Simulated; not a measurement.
# Four-centre ligand exchange

Start structure (C3H11ClSi, singlet), relaxed at PBE0-D4/def2-TZVP:

Si1  (0.050, -0.270, -0.095)
H2  (1.543, -0.474, -0.121)
C3  (-0.736, -1.863, -0.680)
C4  (-0.349, 1.150, -1.242)
C5  (-0.439, 0.127, 1.664)
H6  (2.520, 0.919, 0.409)
Cl7  (3.061, 2.018, 0.819)
H8  (-1.826, -1.775, -0.683)
H9  (-0.468, -2.698, -0.028)
H10  (-0.417, -2.111, -1.695)
H11  (0.155, 2.066, -0.923)
H12  (-0.036, 0.932, -2.266)
H13  (-1.425, 1.345, -1.254)
H14  (0.063, 1.032, 2.016)
H15  (-1.518, 0.291, 1.737)
H16  (-0.177, -0.689, 2.342)
(Å)

The step: C₃H₁₀Si (C[SiH](C)C) + HCl → C₃H₉ClSi (C[Si](C)(C)Cl) + H₂; bonds formed: Si1–Cl7, H2–H6; bonds broken: Si1–H2, H6–Cl7. Basis: def2-TZVPP and def2-QZVPP; cores frozen in the correlated methods. Extrapolation: Hartree–Fock as exp(−7.88 √X), correlation as X^−2.97. Energies below are by CCSD(T) at an estimated basis limit (MP2 extrapolated from triple and quadruple zeta, plus CCSD(T) − MP2 in triple zeta).

Q: What are the electronic barrier and the energy of the step, from the start structure to the end structure? (To be estimated.)

A: Computed: Barrier 1.462 eV; step energy -0.931 eV (downhill); reverse barrier, their difference, 2.393 eV. Barrier and step energy count from the start structure, the reverse barrier from the end structure.

The saddle point: One imaginary mode of 612i cm⁻¹.
| pair | start (Å) | saddle (Å) | end (Å) |
| --- | --- | --- | --- |
| Si1–Cl7 | 3.89 | 2.61 | 2.08 |
| H2–H6 | 1.78 | 0.86 | 0.75 |
| Si1–H2 | 1.51 | 1.77 | 4.65 |
| H6–Cl7 | 1.29 | 1.79 | 3.10 |

Zero-point energy (harmonic, PBE0-D4): ZPE is 3.459 eV at the start and 3.449 eV at the saddle, so the barrier goes from 1.462 to 1.452 eV.

The T1 diagnostic stays at or below 0.011.

For scale, one of the runs: CCSD(T)/def2-TZVPP, 331 basis functions, launched by `dft run in.yaml --threads 8 --pin off --events-out ev --progress --plain --max-ram 19148MiB`. The run took 3.6 min on 8 CPU threads of an Intel Xeon (shared host), with 14 GiB of host memory at its peak.
